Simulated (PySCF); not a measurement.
TDDFT excited states: C5H11BN2O

Species: C₅H₁₁BN₂O.
Atom-mapped SMILES: `[BH3-:1][N+:2]#[C:3][CH2:4][C:5](=[O:6])[N:7]([CH3:8])[CH3:9]` (hydrogens: H10, H11, H12 on B1; H13, H14 on C4; H15, H16, H17 on C8; H18, H19, H20 on C9)

Structure used (PBE0-D3(BJ)/def2-SVP), in Å, numbered top down from 1:
```
atom  x, y, z in Å
B1     3.1599    0.7752    1.2877
N2     2.1853    0.5423    0.1315
C3     1.4176    0.3808   -0.7112
C4     0.3970    0.1551   -1.7122
C5    -0.7251   -0.7963   -1.2392
O6    -0.9378   -1.8014   -1.8813
N7    -1.4128   -0.4387   -0.1242
C8    -1.2038    0.7656    0.6464
C9    -2.4022   -1.3591    0.3926
H10    4.0176    1.5387    0.8670
H11    2.4807    1.2712    2.1805
H12    3.6042   -0.3244    1.5857
H13    0.8423   -0.3299   -2.5918
H14   -0.0120    1.1275   -2.0335
H15   -0.7423    1.5606    0.0481
H16   -0.5704    0.5904    1.5333
H17   -2.1782    1.1456    0.9886
H18   -2.4087   -2.2559   -0.2367
H19   -3.4047   -0.9002    0.3798
H20   -2.1596   -1.6400    1.4303
```

Method: TDDFT PBE0/def2-SVPD, vertical, gas phase, core orbitals frozen in the response in PySCF.

List the vertical singlet excitations with oscillator strengths and describe the spectrum.

```json
{"state": "S1", "λ (nm)": "226.6", "E (eV)": "5.47", "f": "0.013", "main configurations (H = HOMO, L = LUMO)": "H-1→L (48%), H→L (20%), H→L+1 (16%)"}
{"state": "S2", "λ (nm)": "224.1", "E (eV)": "5.53", "f": "0.040", "main configurations (H = HOMO, L = LUMO)": "H→L (41%), H-1→L (21%), H-3→L (13%)"}
{"state": "S3", "λ (nm)": "218.1", "E (eV)": "5.68", "f": "0.0099", "main configurations (H = HOMO, L = LUMO)": "H→L+1 (74%), H-1→L (19%)"}
{"state": "S4", "λ (nm)": "213.3", "E (eV)": "5.81", "f": "0.0076", "main configurations (H = HOMO, L = LUMO)": "H-3→L (34%), H-1→L+1 (26%), H-3→L+3 (12%)"}
{"state": "S5", "λ (nm)": "207.0", "E (eV)": "5.99", "f": "0.032", "main configurations (H = HOMO, L = LUMO)": "H-2→L (84%)"}
{"state": "S6", "λ (nm)": "200.8", "E (eV)": "6.17", "f": "0.013", "main configurations (H = HOMO, L = LUMO)": "H-2→L+1 (82%), H-1→L+1 (14%)"}
{"state": "S7", "λ (nm)": "190.6", "E (eV)": "6.51", "f": "0.310", "main configurations (H = HOMO, L = LUMO)": "H-1→L+1 (34%), H→L (24%), H-2→L+1 (10%)"}
{"state": "S8", "λ (nm)": "186.6", "E (eV)": "6.65", "f": "0.065", "main configurations (H = HOMO, L = LUMO)": "H-3→L+1 (57%), H→L+2 (20%)"}
{"state": "S9", "λ (nm)": "185.4", "E (eV)": "6.69", "f": "0.0092", "main configurations (H = HOMO, L = LUMO)": "H-1→L+2 (47%), H-3→L+1 (22%), H→L+2 (11%)"}
{"state": "S10", "λ (nm)": "184.2", "E (eV)": "6.73", "f": "0.089", "main configurations (H = HOMO, L = LUMO)": "H-3→L+1 (18%), H-1→L+3 (14%), H-3→L (14%)"}
```

Triplets (Tamm–Dancoff): T1 4.77 eV, H-2→L (42%), H-2→L+3 (25%), H-1→L (12%); T2 4.88 eV, H→L (60%), H-1→L+1 (12%); T3 5.14 eV, H-1→L+1 (37%), H-1→L (16%), H-3→L (13%); T4 5.22 eV, H-1→L (32%), H→L+1 (27%), H-1→L+1 (14%).

The lowest singlet comes at 227 nm (528 kJ/mol) in the ultraviolet; it is weak; its leading configuration is HOMO-1→LUMO (48%). The most intense listed level is S7 at 6.51 eV (191 nm, f = 0.310), 1.03 eV above S1. Löwdin shares by element: HOMO hydrogen 33% or more, boron 32%, nitrogen 10% or more (atoms not listed hold the other 26%); LUMO carbon 46% or more, nitrogen 23% or more (atoms not listed hold the other 31%). The listed states span 1.26 eV, and the widest gap between neighbours is 0.33 eV (S6 to S7). The oscillator strengths of these states sum to 0.589; summed over the whole spectrum of an exact calculation they would give the number of electrons, 68 (Thomas–Reiche–Kuhn). Orbital energies (eV): HOMO-3 -8.52, HOMO-2 -7.94, HOMO-1 -7.77, HOMO -7.70, LUMO -0.96, LUMO+1 -0.69, LUMO+2 -0.06. All these states lie below the vertical ionisation energy of 9.39 eV (ΔSCF). Only the lowest 10 singlets were computed, as vertical energies without vibronic structure.

One conformer stands for the species.

Timing: the TDDFT PBE0/def2-SVPD run behind this (20 atoms in its input) needed 4.5 min of wall time on one thread of Intel Xeon Platinum 8581C, with a peak memory of 1.1 GiB. The host was shared with other jobs, which can slow a run.
